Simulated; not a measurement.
Reactions of C$_{3}$H$_{9}$MgN (`C[CH](C)[Mg][NH2]`).

Calculated with an electronic-structure code (gas phase, PBE0-D4/def2-TZVP geometries, no zero-point term in ΔE). CBS: MP2 limit from def2 TZ/QZ plus the TZ coupled-cluster correction, frozen cores. This one scheme is used for every species. Triplets are unrestricted, without spin–orbit coupling. For Br, Mg, Sc outer-core shells are correlated without core-valence functions, which leaves a few kJ/mol of doubt a bond. Scalar relativity is left out up to krypton. Each species was taken in one conformer, which may not be the lowest.

```json
{"reaction": "`C[CH](C)[Mg][NH2]` + `[OH][Sc]([Cl])[Cl]` → `C[CH](C)[Mg][OH]` + `[NH2][Sc]([Cl])[Cl]`", "CCSD(T)/def2-SVP (kcal/mol)": "1.7", "CCSD(T)/CBS(def2) (kcal/mol)": "0.2"}
{"reaction": "`C[CH](C)[Mg][NH2]` + H–F → `C[CH](C)[Mg][F]` + NH₃", "CCSD(T)/def2-SVP (kcal/mol)": "-34.6", "CCSD(T)/CBS(def2) (kcal/mol)": "-30.0"}
{"reaction": "`C[CH](C)[Mg][NH2]` → `[CH2]` (triplet) + `C[CH2][Mg][NH2]`", "CCSD(T)/def2-SVP (kcal/mol)": "98.2", "CCSD(T)/CBS(def2) (kcal/mol)": "101.4"}
{"reaction": "`C[CH](C)[Mg][NH2]` + `O[SiH]` → `CC(C)O[SiH]` + `[NH2][MgH]`", "CCSD(T)/def2-SVP (kcal/mol)": "-0.3", "CCSD(T)/CBS(def2) (kcal/mol)": "4.8"}
{"reaction": "`C[CH](C)[Mg][NH2]` + H₂ → `C[CH2][Mg][NH2]` + CH₄", "CCSD(T)/def2-SVP (kcal/mol)": "-18.5", "CCSD(T)/CBS(def2) (kcal/mol)": "-18.8"}
{"reaction": "`C[CH](C)[Mg][NH2]` + `O[SiH3]` → `[NH2][Mg][O][SiH3]` + `CCC`", "CCSD(T)/def2-SVP (kcal/mol)": "-52.9", "CCSD(T)/CBS(def2) (kcal/mol)": "-48.8"}
{"reaction": "`C[CH](C)[Mg][NH2]` + `C#CC` → `C#CCC` + `C[CH2][Mg][NH2]`", "CCSD(T)/def2-SVP (kcal/mol)": "-1.8", "CCSD(T)/CBS(def2) (kcal/mol)": "-2.3"}
{"reaction": "`C[CH](C)[Mg][NH2]` + H₂ → `C[CH](C)[MgH]` + NH₃", "CCSD(T)/def2-SVP (kcal/mol)": "8.6", "CCSD(T)/CBS(def2) (kcal/mol)": "10.6"}
{"reaction": "`C[CH](C)[Mg][NH2]` + `NN([SiH3])[SiH3]` → `[NH2][Mg][N]([SiH3])[SiH3]` + `CC(C)N`", "CCSD(T)/def2-SVP (kcal/mol)": "-61.8", "CCSD(T)/CBS(def2) (kcal/mol)": "-64.1"}
{"reaction": "`C[CH](C)[Mg][NH2]` + HBr → `[NH2][Mg][Br]` + `CCC`", "CCSD(T)/def2-SVP (kcal/mol)": "-62.5", "CCSD(T)/CBS(def2) (kcal/mol)": "-61.0"}
```

Largest T1 diagnostic: 0.016, for `O[SiH]`.

Wall-clock times of runs on species here (2 to 14 atoms): CCSD(T)/def2-SVP single point (25 runs), 0.1 to 29 s each on 2 to 4 threads; PBE0-D4/def2-TZVP relaxation (25 runs), 0.15 to 96 s each on 2 to 4 threads, plus one NVIDIA H100 GPU for one of the runs; PBE0-D4/def2-TZVP vibrational analysis (25 runs), 0.15 s to 5.2 min each on 2 to 4 threads, plus one NVIDIA H100 GPU for one of the runs. They ran on various AMD EPYC, Arm Neoverse and Intel Xeon processors (where recorded). Some hosts and some GPUs were shared, so the times are rough. The program was a development build.
